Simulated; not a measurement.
Species: Ag. Configuration: [Ar] 3d10 4s2 4p5.5 4d10 5s1 4f0.5 (fractional occupations, a model configuration). Calculated with a radial shooting solver on a logarithmic mesh with Libxc functionals: Dirac Kohn-Sham, PBEsol, spin-unpolarised, spherical densities, finite nucleus; open shells fill j = l - 1/2 first; Fermi nuclear charge, rms radius 4.5454 fm.

Normalised radial functions P(r) = r R(r) (large component), r in bohr:

```
   r/bohr * 4d3/2 (the largest magnitude, 0.904, reaches the edge; | marks zero)
 0.003112                             *
 0.004425                             *
 0.006343                             *
 0.009019                             *
  0.01293                             *
  0.01838                             *
  0.02635                             *
  0.03746                             |*
   0.0537                             | *
  0.07635                             |   *
   0.1094                             |       *
   0.1556                             |           *
    0.223                             |             *
   0.3171                             |         *
   0.4546                          *  |
   0.6464           *                 |
   0.9265  *                          |
    1.317    *                        |
    1.888             *               |
    2.685                     *       |
    3.848                          *  |
    5.472                            *|
    7.843                             *
    11.15                             *
    15.98                             *
    22.73                             *
    32.58                             *
    46.32                             *
    66.39                             *
```

4d3/2: eigenvalue -13.283 eV, 1 radial node at r = 0.428 bohr, <r> = 1.35 bohr, 90 % of the charge inside 2.17 bohr.

The run behind this took 0.56 s on one thread (processor not recorded).
